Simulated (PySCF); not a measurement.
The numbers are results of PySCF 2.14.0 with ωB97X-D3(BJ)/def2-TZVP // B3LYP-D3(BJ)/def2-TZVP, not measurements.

```python
import json, numpy as np
from pyscf import gto, dft
from fastk import lowrank_exchange
atoms = """
C      1.988269     0.195621    -0.150321
C      0.829782    -0.104029    -0.172530
C     -0.580299    -0.480722    -0.195792
C     -1.458369     0.608802    -0.629396
N     -2.161836     1.451383    -0.967181
H      3.015942     0.464961    -0.131802
H     -0.732614    -1.331550    -0.866373
H     -0.900886    -0.804469     0.798792
"""
def scf(charge, spin, dm0=None):
    mol = gto.M(atom=atoms, basis='def2-tzvp', ecp={}, charge=charge, spin=spin, verbose=4, max_memory=3780)
    mf = dft.KS(mol, xc='wb97x-d3bj').density_fit(auxbasis="def2-universal-jkfit")
    mf.grids.level = 3
    mf.conv_tol = 1e-8
    mf.max_cycle = 60
    mf.kernel(dm0)
    if not mf.converged:
        mf = mf.newton().run(mf.mo_coeff, mf.mo_occ).undo_soscf()
    return mf
mf = scf(0, 0)
lowrank_exchange(mf)  # same exchange matrices as the stock routine, built faster for response steps
e, occ = np.ravel(mf.mo_energy), np.ravel(mf.mo_occ)
ev = 27.211386245988
occupied, empty = np.sort(e[occ > 0]) * ev, np.sort(e[occ == 0]) * ev
print("highest occupied levels (eV):", np.round(occupied[-6:], 3))
print("lowest empty levels (eV):", np.round(empty[:6], 3))
res = dict(converged=bool(mf.converged), energy=mf.e_tot, dispersion=float(mf.get_dispersion()) if mf.do_disp() else 0.0, nlc=bool(mf.do_nlc()), nao=mf.mol.nao, cycles=mf.cycles,
           occupied=occupied[-8:].tolist(), empty=empty[:8].tolist(), dipole=mf.dip_moment().tolist(), s2=float(mf.spin_square()[0]),
           mulliken=mf.mulliken_pop(verbose=3)[1].tolist(), meta_lowdin=mf.mulliken_meta(verbose=3)[1].tolist())
mf.grids = dft.gen_grid.Grids(mf.mol).set(level=1).build()  # coarser grid for the response steps
for singlet, n in ((True, 6), (False, 3)):
    td = mf.TDA(); td.singlet = singlet; td.nstates = n; td.conv_tol = 1e-4; td.kernel(); td.analyze(verbose=3)
    res["singlets" if singlet else "triplets"] = dict(e=(td.e * ev).tolist(), converged=np.ravel(td.converged).tolist(), f=td.oscillator_strength().tolist() if singlet else None)
dm = mf.make_rdm1()
res["vertical"] = []
for charge, spin in [(1, 1)]:
    ion = scf(charge, spin, np.array([dm / 2, dm / 2]) if dm.ndim == 2 else dm.sum(0))
    res["vertical"].append(dict(charge=charge, spin=spin, energy=ion.e_tot, converged=bool(ion.converged), s2=float(ion.spin_square()[0]), homo=float(np.ravel(ion.mo_energy)[np.ravel(ion.mo_occ) > 0].max() * ev)))
json.dump(res, open("result.json", "w"))
```

Output (fastk is a local helper that only speeds up exchange builds; the second block of atomic charges is the meta-Löwdin one):

```
nuclear repulsion = 125.115114615531
number of shells = 67
number of NR pGTOs = 254
number of NR cGTOs = 173
basis = def2-tzvp
ecp = {}

******** <class 'pyscf.df.df_jk.DFRKS'> ********
method = DFRKS
initial guess = minao
damping factor = 0
level_shift factor = 0
DIIS = <class 'pyscf.scf.diis.CDIIS'>
diis_start_cycle = 1
diis_space = 8
diis_damp = 0
SCF conv_tol = 1e-08
SCF conv_tol_grad = None
SCF max_cycles = 60
direct_scf = False
XC library pyscf.dft.libxc version 7.1.2
    S. Lehtola, C. Steigemann, M. J. T. Oliveira, and M. A. L. Marques,  SoftwareX 7, 1–5 (2018)
XC functionals = wb97x-d3bj
    N. Mardirossian and M. Head-Gordon,  Phys. Chem. Chem. Phys. 16, 9904–9924 (2014)
radial grids:
    Treutler-Ahlrichs [JCP 102, 346 (1995); DOI:10.1063/1.469408] (M4) radial grids

becke partition: Becke, JCP 88, 2547 (1988); DOI:10.1063/1.454033
grids dens level: 3
symmetrized grids: False
small_rho_cutoff = 0
Initial guess from minao.
tot grids = 99800
******** <class 'pyscf.df.df.DF'> ********
auxbasis = def2-universal-jkfit
Create RSH-DF object <pyscf.df.df.DF object at 0x6998b3f2810> for omega=0.3
******** <class 'pyscf.df.df.DF'> ********
auxbasis = auxmol.basis = def2-universal-jkfit
Calc dispersion correction with DFTD3.
Parameters: xc=wb97x, version=d3bj, atm=False
init E= -209.760141008193
  HOMO = -0.316282487142974  LUMO = 0.00471264952210393  gap/eV = 8.73472
cycle= 1 E= -208.95436453313  delta_E= 0.806  |g|= 0.586  |ddm|= 2.73
  HOMO = -0.370705237756138  LUMO = 0.0557380830743206  gap/eV = 11.60411
cycle= 2 E= -208.888670511029  delta_E= 0.0657  |g|= 0.869  |ddm|= 1.14
  HOMO = -0.39821305420364  LUMO = 0.0806921430339696  gap/eV = 13.03167
cycle= 3 E= -209.043635634546  delta_E= -0.155  |g|= 0.0573  |ddm|= 0.636
  HOMO = -0.409411124652548  LUMO = 0.080583909872455  gap/eV = 13.33344
cycle= 4 E= -209.044377026838  delta_E= -0.000741  |g|= 0.0326  |ddm|= 0.118
  HOMO = -0.404786046299762  LUMO = 0.0829582672912522  gap/eV = 13.27220
cycle= 5 E= -209.044616304012  delta_E= -0.000239  |g|= 0.0085  |ddm|= 0.04
  HOMO = -0.404386970414151  LUMO = 0.0829313360097517  gap/eV = 13.26061
cycle= 6 E= -209.044631380466  delta_E= -1.51e-05  |g|= 0.00419  |ddm|= 0.0135
  HOMO = -0.404637821668499  LUMO = 0.0829175531640577  gap/eV = 13.26706
cycle= 7 E= -209.044635847823  delta_E= -4.47e-06  |g|= 0.000647  |ddm|= 0.00493
  HOMO = -0.404697363763274  LUMO = 0.0828668934628207  gap/eV = 13.26730
cycle= 8 E= -209.044635984869  delta_E= -1.37e-07  |g|= 0.000165  |ddm|= 0.00228
  HOMO = -0.404662520505282  LUMO = 0.0828863967869355  gap/eV = 13.26688
cycle= 9 E= -209.044635994173  delta_E= -9.3e-09  |g|= 3.78e-05  |ddm|= 0.00048
  HOMO = -0.404671954705514  LUMO = 0.0828833123312876  gap/eV = 13.26705
Extra cycle  E= -209.044635994492  delta_E= -3.19e-10  |g|= 2.77e-05  |ddm|= 0.000113
converged SCF energy = -209.044635994492
highest occupied levels (eV): [-16.694 -13.352 -12.474 -12.429 -11.161 -11.012]
lowest empty levels (eV): [2.255 2.542 2.77  3.266 3.436 3.847]
Calc dispersion correction with DFTD3.
Parameters: xc=wb97x, version=d3bj, atm=False
Dipole moment(X, Y, Z, Debye):  2.11924, -2.85942,  1.11917
 ** Mulliken atomic charges  **
charge of    0C =     -0.07099
charge of    1C =     -0.11896
charge of    2C =     -0.13207
charge of    3C =     -0.22572
charge of    4N =      0.01058
charge of    5H =      0.19299
charge of    6H =      0.17209
charge of    7H =      0.17208
 ** Mulliken atomic charges  **
charge of    0C =     -0.18011
charge of    1C =     -0.03329
charge of    2C =     -0.21165
charge of    3C =      0.11758
charge of    4N =     -0.21020
charge of    5H =      0.17583
charge of    6H =      0.17092
charge of    7H =      0.17092
tot grids = 33256

******** <class 'pyscf.tdscf.rks.TDA'> for <class 'pyscf.df.df_jk.DFRKS'> ********
nstates = 6 singlet
deg_eia_thresh = 1.000e-03
wfnsym = None
conv_tol = 0.0001
eigh lindep = 1e-12
eigh level_shift = 0
eigh max_cycle = 100

Excitation energies (eV)
[6.71394889 6.99838951 7.04914644 7.86915198 8.19921719 8.24654465]

** Singlet excitation energies and oscillator strengths **
Excited State   1:      6.71395 eV    184.67 nm  f=0.0002
Excited State   2:      6.99839 eV    177.16 nm  f=0.0015
Excited State   3:      7.04915 eV    175.89 nm  f=0.0006
Excited State   4:      7.86915 eV    157.56 nm  f=0.0001
Excited State   5:      8.19922 eV    151.21 nm  f=0.0077
Excited State   6:      8.24654 eV    150.35 nm  f=0.0010

******** <class 'pyscf.tdscf.rks.TDA'> for <class 'pyscf.df.df_jk.DFRKS'> ********
nstates = 3 triplet
deg_eia_thresh = 1.000e-03
wfnsym = None
conv_tol = 0.0001
eigh lindep = 1e-12
eigh level_shift = 0
eigh max_cycle = 100

Excitation energies (eV)
[5.67482496 6.15533529 6.17642911]

** Triplet excitation energies and oscillator strengths **
Excited State   1:      5.67482 eV    218.48 nm  f=0.0000
Excited State   2:      6.15534 eV    201.43 nm  f=0.0000
Excited State   3:      6.17643 eV    200.74 nm  f=0.0000

nuclear repulsion = 125.115114615531
number of shells = 67
number of NR pGTOs = 254
number of NR cGTOs = 173
basis = def2-tzvp
ecp = {}

******** <class 'pyscf.df.df_jk.DFUKS'> ********
method = DFUKS
initial guess = minao
damping factor = 0
level_shift factor = 0
DIIS = <class 'pyscf.scf.diis.CDIIS'>
diis_start_cycle = 1
diis_space = 8
diis_damp = 0
SCF conv_tol = 1e-08
SCF conv_tol_grad = None
SCF max_cycles = 60
direct_scf = False
number electrons alpha = 17  beta = 16
XC library pyscf.dft.libxc version 7.1.2
    S. Lehtola, C. Steigemann, M. J. T. Oliveira, and M. A. L. Marques,  SoftwareX 7, 1–5 (2018)
XC functionals = wb97x-d3bj
    N. Mardirossian and M. Head-Gordon,  Phys. Chem. Chem. Phys. 16, 9904–9924 (2014)
radial grids:
    Treutler-Ahlrichs [JCP 102, 346 (1995); DOI:10.1063/1.469408] (M4) radial grids

becke partition: Becke, JCP 88, 2547 (1988); DOI:10.1063/1.454033
grids dens level: 3
symmetrized grids: False
small_rho_cutoff = 0
tot grids = 99800
******** <class 'pyscf.df.df.DF'> ********
auxbasis = def2-universal-jkfit
Create RSH-DF object <pyscf.df.df.DF object at 0x6994ff1c350> for omega=0.3
******** <class 'pyscf.df.df.DF'> ********
auxbasis = auxmol.basis = def2-universal-jkfit
Calc dispersion correction with DFTD3.
Parameters: xc=wb97x, version=d3bj, atm=False
init E= -209.044635994492
  alpha nocc = 17  HOMO = -0.404667125714335  LUMO = 0.0828847384955842
  beta  nocc = 16  HOMO = -0.410138802441469  LUMO = -0.404667125714335

WARN: HOMO -0.404667125714335 >= LUMO -0.404667125714335

cycle= 1 E= -208.587705613524  delta_E= 0.457  |g|= 0.259  |ddm|= 0.391
  alpha nocc = 17  HOMO = -0.62992216759159  LUMO = -0.246356794362641
  beta  nocc = 16  HOMO = -0.634912515823672  LUMO = -0.505257357101677
  HOMO = -0.629922167592  LUMO = -0.505257357102  gap/eV = 3.39230
cycle= 2 E= -208.614928164099  delta_E= -0.0272  |g|= 0.197  |ddm|= 0.502
  alpha nocc = 17  HOMO = -0.658664017567309  LUMO = -0.166503449608659
  beta  nocc = 16  HOMO = -0.640205290241579  LUMO = -0.43025903945707
  HOMO = -0.640205290242  LUMO = -0.430259039457  gap/eV = 5.71293
cycle= 3 E= -208.634369042356  delta_E= -0.0194  |g|= 0.0549  |ddm|= 0.228
  alpha nocc = 17  HOMO = -0.643580881985838  LUMO = -0.16098312203145
  beta  nocc = 16  HOMO = -0.628500186481348  LUMO = -0.419654596736137
  HOMO = -0.628500186481  LUMO = -0.419654596736  gap/eV = 5.68298
cycle= 4 E= -208.635502053764  delta_E= -0.00113  |g|= 0.0244  |ddm|= 0.0481
  alpha nocc = 17  HOMO = -0.639296797870433  LUMO = -0.159113862446038
  beta  nocc = 16  HOMO = -0.626714206143056  LUMO = -0.414705420961887
  HOMO = -0.626714206143  LUMO = -0.414705420962  gap/eV = 5.76905
cycle= 5 E= -208.635899308835  delta_E= -0.000397  |g|= 0.00896  |ddm|= 0.0319
  alpha nocc = 17  HOMO = -0.639584399769215  LUMO = -0.159665214144608
  beta  nocc = 16  HOMO = -0.628547632902707  LUMO = -0.413456568558743
  HOMO = -0.628547632903  LUMO = -0.413456568559  gap/eV = 5.85293
cycle= 6 E= -208.636049636861  delta_E= -0.00015  |g|= 0.00502  |ddm|= 0.0149
  alpha nocc = 17  HOMO = -0.637473570601399  LUMO = -0.160958767518385
  beta  nocc = 16  HOMO = -0.628686860876306  LUMO = -0.413082513924842
  HOMO = -0.628686860876  LUMO = -0.413082513925  gap/eV = 5.86689
cycle= 7 E= -208.636160333558  delta_E= -0.000111  |g|= 0.0029  |ddm|= 0.0147
  alpha nocc = 17  HOMO = -0.635367794762256  LUMO = -0.162194579445006
  beta  nocc = 16  HOMO = -0.628784027624376  LUMO = -0.41288059208388
  HOMO = -0.628784027624  LUMO = -0.412880592084  gap/eV = 5.87503
cycle= 8 E= -208.636219479088  delta_E= -5.91e-05  |g|= 0.00161  |ddm|= 0.0152
  alpha nocc = 17  HOMO = -0.634565769856414  LUMO = -0.162787328222624
  beta  nocc = 16  HOMO = -0.62908968589821  LUMO = -0.412831489593032
  HOMO = -0.629089685898  LUMO = -0.412831489593  gap/eV = 5.88469
cycle= 9 E= -208.636235753122  delta_E= -1.63e-05  |g|= 0.000842  |ddm|= 0.0085
  alpha nocc = 17  HOMO = -0.634074979295644  LUMO = -0.163042595083769
  beta  nocc = 16  HOMO = -0.629033185290949  LUMO = -0.412910277584999
  HOMO = -0.629033185291  LUMO = -0.412910277585  gap/eV = 5.88100
cycle= 10 E= -208.636239741618  delta_E= -3.99e-06  |g|= 0.000516  |ddm|= 0.00377
  alpha nocc = 17  HOMO = -0.633711334839935  LUMO = -0.163206882364839
  beta  nocc = 16  HOMO = -0.629005190699315  LUMO = -0.412895797236636
  HOMO = -0.629005190699  LUMO = -0.412895797237  gap/eV = 5.88064
cycle= 11 E= -208.636240870902  delta_E= -1.13e-06  |g|= 0.000245  |ddm|= 0.00247
  alpha nocc = 17  HOMO = -0.63365800489701  LUMO = -0.163211402503684
  beta  nocc = 16  HOMO = -0.629026435798439  LUMO = -0.412867507032722
  HOMO = -0.629026435798  LUMO = -0.412867507033  gap/eV = 5.88198
cycle= 12 E= -208.636241104615  delta_E= -2.34e-07  |g|= 0.000114  |ddm|= 0.000753
  alpha nocc = 17  HOMO = -0.633643877275932  LUMO = -0.163212907941066
  beta  nocc = 16  HOMO = -0.629043127775397  LUMO = -0.412858654524108
  HOMO = -0.629043127775  LUMO = -0.412858654524  gap/eV = 5.88268
cycle= 13 E= -208.636241149525  delta_E= -4.49e-08  |g|= 5.55e-05  |ddm|= 0.000295
  alpha nocc = 17  HOMO = -0.633621327446454  LUMO = -0.163226834861442
  beta  nocc = 16  HOMO = -0.629054657097487  LUMO = -0.412858702989894
  HOMO = -0.629054657097  LUMO = -0.41285870299  gap/eV = 5.88299
cycle= 14 E= -208.636241161605  delta_E= -1.21e-08  |g|= 3.84e-05  |ddm|= 0.000255
  alpha nocc = 17  HOMO = -0.633633217407851  LUMO = -0.163219715548021
  beta  nocc = 16  HOMO = -0.629056866718638  LUMO = -0.412858808558525
  HOMO = -0.629056866719  LUMO = -0.412858808559  gap/eV = 5.88305
cycle= 15 E= -208.636241163135  delta_E= -1.53e-09  |g|= 2.3e-05  |ddm|= 8.57e-05
  alpha nocc = 17  HOMO = -0.633628459688435  LUMO = -0.163221768677884
  beta  nocc = 16  HOMO = -0.629052721099411  LUMO = -0.412862219191332
  HOMO = -0.629052721099  LUMO = -0.412862219191  gap/eV = 5.88284
Extra cycle  E= -208.636241163633  delta_E= -4.98e-10  |g|= 2.71e-05  |ddm|= 4.1e-05
converged SCF energy = -208.636241163633  <S^2> = 0.75304277  2S+1 = 2.0030405
```

Cost: roughly 110 core-seconds.
